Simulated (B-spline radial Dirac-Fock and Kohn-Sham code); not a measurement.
## X-ray scattering factor of Bk³²⁺

System: the Bk³²⁺ ion, configuration [Kr] 4d10 4f14 5s2 5p3.

Input of the calculation (task.json; shells as n, l, electrons):

```json
{"items": [{
  "Z": 97,
  "q": 32,
  "cfg": [[1, 0, 2], [2, 0, 2], [2, 1, 6], [3, 0, 2], [3, 1, 6], [3, 2, 10], [4, 0, 2], [4, 1, 6], [4, 2, 10], [4, 3, 14], [5, 0, 2], [5, 1, 3]],
  "A": 247,
  "rrms": 5.8153,
  "do": ["scatter"],
  "s": [0.0, 0.05, 0.1, 0.15, 0.2, 0.25, 0.3, 0.35, 0.4, 0.45, 0.5, 0.6, 0.7, 0.8, 0.9, 1.0, 1.1, 1.2, 1.4, 1.6, 1.8, 2.0, 2.5, 3.0, 3.5, 4.0, 5.0, 6.0],
  "pz": [0, 0.1, 0.2, 0.3, 0.4, 0.5, 0.6, 0.8, 1.0, 1.2, 1.4, 1.6, 1.8, 2.0, 2.5, 3.0, 4.0, 5.0, 7.0, 10.0, 15.0, 20.0, 30.0, 40.0, 60.0, 100.0],
  "hv_scatter": [1000, 8047.8, 17479.3, 20000, 30000, 100000, 200000, 500000]
}]}
```

Launch: `python xray_run.py task.json out`

The computed values come from an atomic code on a B-spline grid: relativistic Hartree-Fock (Dirac-Fock) wave functions, averaged over the configuration. f₀ is the Fourier transform of the spherical electron density, S the Waller-Hartree incoherent function, and s = sin θ/λ. The electron scattering factor follows from the Mott-Bethe formula f_e = 0.023934 Å⁻¹·(Z − f₀)/s².

| s (Å⁻¹) | f₀ | S | f_e (Å) |
| --- | --- | --- | --- |
| 0 | 65.000 | 0.000 | – |
| 0.05 | 64.890 | 0.095 | 307.407 |
| 0.1 | 64.562 | 0.375 | 77.636 |
| 0.15 | 64.023 | 0.831 | 35.078 |
| 0.2 | 63.282 | 1.445 | 20.175 |
| 0.25 | 62.353 | 2.197 | 13.268 |
| 0.3 | 61.251 | 3.063 | 9.507 |
| 0.35 | 59.996 | 4.019 | 7.230 |
| 0.4 | 58.607 | 5.041 | 5.743 |
| 0.45 | 57.107 | 6.109 | 4.715 |
| 0.5 | 55.515 | 7.203 | 3.972 |
| 0.6 | 52.144 | 9.416 | 2.982 |
| 0.7 | 48.652 | 11.598 | 2.362 |
| 0.8 | 45.171 | 13.709 | 1.938 |
| 0.9 | 41.803 | 15.730 | 1.631 |
| 1 | 38.617 | 17.656 | 1.397 |
| 1.1 | 35.654 | 19.484 | 1.213 |
| 1.2 | 32.933 | 21.218 | 1.065 |
| 1.4 | 28.222 | 24.420 | 0.840 |
| 1.6 | 24.419 | 27.318 | 0.679 |
| 1.8 | 21.406 | 29.981 | 0.558 |
| 2 | 19.058 | 32.464 | 0.466 |
| 2.5 | 15.267 | 38.070 | 0.313 |
| 3 | 13.038 | 42.729 | 0.223 |
| 3.5 | 11.270 | 46.325 | 0.167 |
| 4 | 9.641 | 49.045 | 0.131 |
| 5 | 7.043 | 52.909 | 0.086 |
| 6 | 5.564 | 55.611 | 0.061 |

f₀ starts at the number of electrons, 65, and has fallen to half at s ≈ 1.22 Å⁻¹. The sum of ⟨r²⟩ over the electrons is 5.974 bohr². For an ion f_e diverges as s goes to zero, because of the net charge.
